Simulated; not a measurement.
Reactions of C2H3IO2, SMILES `O=COCI`.

Computed with an electronic-structure code on PBE0-D4/def2-TZVP structures; ΔE is electronic, products minus reactants. CCSD(T)/CBS adds triple-zeta CCSD(T) − MP2 to the extrapolated MP2 energy (def2 sets, frozen cores). This one scheme is used for every species, atoms too. DFT in def2-TZVPP. No spin–orbit coupling; open shells (•) take unrestricted orbitals. Spin–orbit coupling would lower the free atoms: a little for C, O; strongly for I. def2 core potentials past Kr. Bonds to I are less sure, by a few kJ/mol each and by 10 to 20 or more in all where they break to atoms, as the def2 sets lack core-valence functions. Each species was taken in one conformer, which may not be the lowest.

| reaction | CCSD(T)/CBS(def2) (eV) |
| --- | --- |
| `O=COCI` + H₂S → `O=COCS` + HI | 0.06 |
| `O=COCI` → 2 C• + 3 H• + I• + 2 O• | 32.14 |
| `O=COCI` + `O[SiH2]F` → `F[SiH2]OCI` + `O=CO` | ? |
| `O=COCI` + `N=C[SiH3]` → `N=C([SiH3])CI` + `O=CO` | -0.74 |
| `O=COCI` + CH₃OH → `COCOC=O` + HI | 0.02 |

(1) Fill in the missing values. (Best estimate.)

Largest T1 diagnostic: 0.016, for `O=CO`.

## Answers

(1) Computed: `O=COCI` + `O[SiH2]F` → `F[SiH2]OCI` + `O=CO`: +0.05 eV.

Wall-clock times of runs on species here (2 to 12 atoms): PBE0-D4/def2-TZVPP single point (11 runs), 0.25 to 4.6 s each; PBE0-D4/def2-TZVP vibrational analysis (9 runs), 2.9 s to 3.2 min each. They ran on 2 to 4 threads of various AMD EPYC, Arm Neoverse and Intel Xeon processors (where recorded). Some hosts were shared, so the times are rough. The program was a development build.
